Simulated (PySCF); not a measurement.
# Shapes and spin states of [WO2]2+

Level of theory: TPSS in PySCF with W def2-TZVP with ECP60, O def2-TZVP; scalar-relativistic core potentials, no spin–orbit coupling; density-fitted integrals.

Relaxations began from a few typed shapes and spin states; open shells are unrestricted. The search is not exhaustive: other isomers or separated fragments can lie lower, and high-lying points may rest on an excited occupation.

Q: Which is the lowest minimum found?
A. triplet (⟨S²⟩ 2.60) C∞v: O–O 1.222 Å, W–O 1.807 Å; O–O–W 180.0°
B. singlet C2v: W–O 1.662 Å (×2); O–W–O 101.4°
C. singlet C2v: O–O 1.491 Å, W–O 1.802 Å (×2); O–O–W 65.6° (×2), O–W–O 48.9°

A: B. The others lie at 423.6 (singlet C2v), 431.9 (triplet C∞v) kJ/mol above it.

Formally W is in oxidation state +6, d0. A d0 centre has no lone pair, yet it is C2v rather than linear: covalent bonding through the d orbitals favours lower symmetry. The polar-tensor charge on W, 2.32, is far below the formal one.

For the lowest minimum: with an element this heavy the missing spin–orbit coupling can shift these numbers.

Timing: 3 timed runs behind this (inputs of 3 atoms) took 18 to 74 s of wall time each, on 2 to 4 threads of Arm Neoverse V1 (where recorded). Some hosts were shared with other jobs, which can slow a run.
